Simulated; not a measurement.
All-electron atom: Th LX in [Ar] 3d10 4s2 4p1 (the NIST ground configuration). Method: non-relativistic Kohn-Sham, LB94 model potential, spin-polarised, spherical densities, point nucleus; open shells are filled with parallel spins first (spin-orbit coupling, left out, can overturn this in heavy ions); relativity is left out, which matters for an element this heavy; computed with a radial shooting solver on a logarithmic mesh with Libxc functionals.

Radial electron density D(r) = 4 pi r^2 rho(r):

```
   r/bohr * D(r) (the largest magnitude, 159, reaches the edge; | marks zero)
 0.002064 |      *
 0.002624 |         *
 0.003336 |             *
 0.004207 |                  *
 0.005348 |                        *
 0.006798 |                              *
 0.008642 |                                    *
  0.01099 |                                       *
  0.01385 |                                       *
  0.01761 |                                     *
  0.02239 |                                    *
  0.02846 |                                       *
  0.03618 |                                               *
  0.04563 |                                                      *
  0.05801 |                                                      *
  0.07375 |                                              *
  0.09375 |                                           *
   0.1192 |                                               *
   0.1515 |                                             *
   0.1911 |                            *
   0.2429 |            *
   0.3088 |      *
   0.3925 |   *
    0.499 |*
   0.6293 *
      0.8 *
```

D(r) has 3 maxima, at r = 0.0125, 0.0510, 0.130 bohr, and minima at 0.0219, 0.0908 bohr, inside which lie 1.95, 11.60 electrons.

The run behind this took 0.13 s (wall time) on one thread (processor not recorded).
